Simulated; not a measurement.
Reactions of C$_{3}$H$_{8}$Mg, SMILES `C[CH](C)[MgH]`.

Calculated with an electronic-structure code (gas phase, PBE0-D4/def2-TZVP geometries, no zero-point term in ΔE). CCSD(T)/CBS is the MP2 limit (def2-TZVPP, def2-QZVPP) plus CCSD(T) − MP2 in def2-TZVPP, frozen cores. This one scheme is used for every species, atoms too. DFT in def2-TZVPP. No spin–orbit coupling; open shells (•) take unrestricted orbitals. Spin–orbit coupling would lower the free atoms: a little for C. def2 core potentials past Kr. For Ge, Mg, Sn outer-core shells are correlated without core-valence functions, so the limit isn't a true one: a few kJ/mol of doubt a bond, and 10 to 20 or more in all where bonds break to atoms. Scalar relativity is left out up to krypton. One conformer a species, not always the lowest.

```json
{"reaction": "`C[CH](C)[MgH]` + `[F][Sn]([F])([F])[SiH3]` → `C[CH](C)[Mg][F]` + `[F][SnH]([F])[SiH3]`", "MP2/CBS(def2) (kcal/mol)": "-31.4", "B2PLYP (kcal/mol)": "-30.1", "ωB97M-V (kcal/mol)": "-29.1", "ωB97X-V (kcal/mol)": "-28.6", "CCSD(T)/CBS(def2) (kcal/mol)": "-30.0"}
{"reaction": "`C[CH](C)[MgH]` + `[Cl][GeH3]` → `[CH3][GeH2][Cl]` + `C[CH2][MgH]`", "MP2/CBS(def2) (kcal/mol)": "-13.2", "B2PLYP (kcal/mol)": "-12.6", "ωB97M-V (kcal/mol)": "-12.3", "ωB97X-V (kcal/mol)": "-12.1", "CCSD(T)/CBS(def2) (kcal/mol)": "-12.6"}
{"reaction": "`C[CH](C)[MgH]` + `[SiH3][SiH2]BCl` → `C[CH](C)[Mg][Cl]` + `B[SiH2][SiH3]`", "MP2/CBS(def2) (kcal/mol)": "-28.3", "B2PLYP (kcal/mol)": "-27.2", "ωB97M-V (kcal/mol)": "-25.9", "ωB97X-V (kcal/mol)": "-26.3", "CCSD(T)/CBS(def2) (kcal/mol)": "-27.5"}
{"reaction": "`C[CH](C)[MgH]` → `[MgH2]` + propene", "MP2/CBS(def2) (kcal/mol)": "25.1", "B2PLYP (kcal/mol)": "19.1", "ωB97M-V (kcal/mol)": "21.0", "ωB97X-V (kcal/mol)": "21.9", "CCSD(T)/CBS(def2) (kcal/mol)": "22.0"}
{"reaction": "`C[CH](C)[MgH]` + `CCS` → `CCSC(C)C` + `[MgH2]`", "MP2/CBS(def2) (kcal/mol)": "-2.1", "B2PLYP (kcal/mol)": "-0.4", "ωB97M-V (kcal/mol)": "-2.6", "ωB97X-V (kcal/mol)": "-3.5", "CCSD(T)/CBS(def2) (kcal/mol)": "-1.6"}
{"reaction": "`C[CH](C)[MgH]` + H₂S → `[MgH][SH]` + propane", "MP2/CBS(def2) (kcal/mol)": "-44.0", "B2PLYP (kcal/mol)": "-44.3", "ωB97M-V (kcal/mol)": "-43.7", "ωB97X-V (kcal/mol)": "-44.5", "CCSD(T)/CBS(def2) (kcal/mol)": "-43.3"}
{"reaction": "`C[CH](C)[MgH]` + silanol → `[MgH][O][SiH3]` + propane", "MP2/CBS(def2) (kcal/mol)": "-51.2", "B2PLYP (kcal/mol)": "-51.0", "ωB97M-V (kcal/mol)": "-49.4", "ωB97X-V (kcal/mol)": "-50.4", "CCSD(T)/CBS(def2) (kcal/mol)": "-50.5"}
{"reaction": "`C[CH](C)[MgH]` + CH₃SH → `C[S][MgH]` + propane", "MP2/CBS(def2) (kcal/mol)": "-39.4", "B2PLYP (kcal/mol)": "-39.4", "ωB97M-V (kcal/mol)": "-38.7", "ωB97X-V (kcal/mol)": "-39.4", "CCSD(T)/CBS(def2) (kcal/mol)": "-38.7"}
{"reaction": "`C[CH](C)[MgH]` → 3 C• + 8 H• + Mg (atom)", "MP2/CBS(def2) (kcal/mol)": "995.0", "B2PLYP (kcal/mol)": "977.1", "ωB97M-V (kcal/mol)": "987.1", "ωB97X-V (kcal/mol)": "989.1", "CCSD(T)/CBS(def2) (kcal/mol)": "989.6"}
{"reaction": "`C[CH](C)[MgH]` → `[CH2]` (triplet) + `C[CH2][MgH]`", "MP2/CBS(def2) (kcal/mol)": "104.7", "B2PLYP (kcal/mol)": "98.7", "ωB97M-V (kcal/mol)": "101.6", "ωB97X-V (kcal/mol)": "103.5", "CCSD(T)/CBS(def2) (kcal/mol)": "101.4"}
```

Largest T1 diagnostic: 0.015, for `[F][Sn]([F])([F])[SiH3]`.

Wall times of runs on species here (3 to 18 atoms): PBE0-D4/def2-TZVPP single point (22 runs), 0.25 to 13 s each on 2 to 4 threads, plus one NVIDIA H100 GPU for one of the runs; B97M-V/def2-TZVPP single point (22 runs), 0.55 to 36 s each on 2 to 4 threads, plus one NVIDIA H100 GPU for one of the runs; wB97M-V/def2-TZVPP single point (22 runs), 0.7 to 28 s each on 2 to 4 threads, plus one NVIDIA H100 GPU for one of the runs; MP2/def2-QZVPP single point (15 runs), 4.3 to 58 s each on 2 to 4 threads, plus one NVIDIA H100 GPU for one of the runs; PBE0-D4/def2-TZVP relaxation (22 runs), 0.6 to 96 s each on 2 to 4 threads, plus one NVIDIA H100 GPU for one of the runs; PBE0-D4/def2-TZVP vibrational analysis (21 runs), 1.9 s to 5.2 min each on 2 to 4 threads. They ran on various AMD EPYC, Arm Neoverse and Intel Xeon processors (where recorded). Some hosts and some GPUs were shared, and the program was a development build.
